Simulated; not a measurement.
Species: Ac III. Configuration: [Rn] 7s1.

Calculated with a radial shooting solver on a logarithmic mesh with Libxc functionals: Dirac Kohn-Sham, PBE, spin-unpolarised, spherical densities, finite nucleus; Fermi nuclear charge, rms radius 5.6697 fm.

Energy parts (eV):
part                       energy
total                  -701314.63
kinetic                 843590.03
electron-nucleus      -1795011.38
Hartree                 262350.78
exchange-correlation    -12244.05

Orbitals (lengths in bohr, moments of r in powers of bohr; <r^-3> diverges for s and p1/2; r(90%) holds 90 % of the orbital's charge):
| orbital | occ. | eigenvalue (eV) | r(90%) | <r^-3> | <r> | <r^2> | small-component weight |
|---|---|---|---|---|---|---|---|
| 1s1/2 | 2 | -106771.1 | 0.0265 | - | 0.01434 | 0.0002874 | 1.18e-01 |
| 2s1/2 | 2 | -19703.17 | 0.0938 | - | 0.05946 | 0.004257 | 2.76e-02 |
| 2p1/2 | 2 | -18994.33 | 0.0815 | - | 0.04833 | 0.002951 | 2.77e-02 |
| 2p3/2 | 4 | -15744.87 | 0.0945 | 31330 | 0.05815 | 0.004120 | 2.38e-02 |
| 3s1/2 | 2 | -4923.025 | 0.228 | - | 0.1547 | 0.02752 | 9.42e-03 |
| 3p1/2 | 2 | -4597.642 | 0.220 | - | 0.1455 | 0.02479 | 9.38e-03 |
| 3p3/2 | 4 | -3855.696 | 0.244 | 7660 | 0.1632 | 0.03097 | 8.22e-03 |
| 3d3/2 | 4 | -3328.353 | 0.219 | 1358 | 0.1410 | 0.02335 | 8.11e-03 |
| 3d5/2 | 6 | -3175.255 | 0.226 | 1065 | 0.1463 | 0.02500 | 7.81e-03 |
| 4s1/2 | 2 | -1233.495 | 0.484 | - | 0.3376 | 0.1288 | 3.37e-03 |
| 4p1/2 | 2 | -1087.773 | 0.488 | - | 0.3365 | 0.1290 | 3.27e-03 |
| 4p3/2 | 4 | -897.7261 | 0.538 | 1980 | 0.3724 | 0.1575 | 2.82e-03 |
| 4d3/2 | 4 | -662.2617 | 0.550 | 326.3 | 0.3710 | 0.1587 | 2.61e-03 |
| 4d5/2 | 6 | -627.0209 | 0.566 | 249.2 | 0.3819 | 0.1680 | 2.50e-03 |
| 4f5/2 | 6 | -318.4984 | 0.587 | 59.82 | 0.3761 | 0.1665 | 2.16e-03 |
| 4f7/2 | 8 | -309.6226 | 0.595 | 56.21 | 0.3817 | 0.1714 | 2.11e-03 |
| 5s1/2 | 2 | -275.3720 | 1.01 | - | 0.7151 | 0.5718 | 1.03e-03 |
| 5p1/2 | 2 | -220.4416 | 1.07 | - | 0.7480 | 0.6284 | 9.45e-04 |
| 5p3/2 | 4 | -177.8217 | 1.18 | 441.9 | 0.8279 | 0.7696 | 7.96e-04 |
| 5d3/2 | 4 | -97.4865 | 1.38 | 58.20 | 0.9446 | 1.015 | 6.11e-04 |
| 5d5/2 | 6 | -91.3118 | 1.42 | 43.85 | 0.9741 | 1.079 | 5.79e-04 |
| 6s1/2 | 2 | -54.2410 | 2.27 | - | 1.597 | 2.845 | 2.44e-04 |
| 6p1/2 | 2 | -38.8843 | 2.57 | - | 1.790 | 3.591 | 1.93e-04 |
| 6p3/2 | 4 | -31.9770 | 2.88 | 69.91 | 2.007 | 4.517 | 1.55e-04 |
| 7s1/2 | 1 | -14.6312 | 5.25 | - | 3.710 | 15.30 | 4.98e-05 |

The highest occupied level is 7s1/2 at -14.631 eV. For comparison, the ionisation energy in NIST's Atomic Spectra Database is 17.44 eV (semi-empirical). In exact Kohn-Sham theory the highest level is minus the ionisation energy, but local and semilocal functionals leave it too shallow, through self-interaction and a potential that decays too fast; potentials with the right tail come closer.

Beside tabulated values, note that spin-unpolarised runs miss the spin-polarisation part of the exchange energy of open shells.

Run time: the run behind this took 0.19 s (wall time) on one thread (processor not recorded).
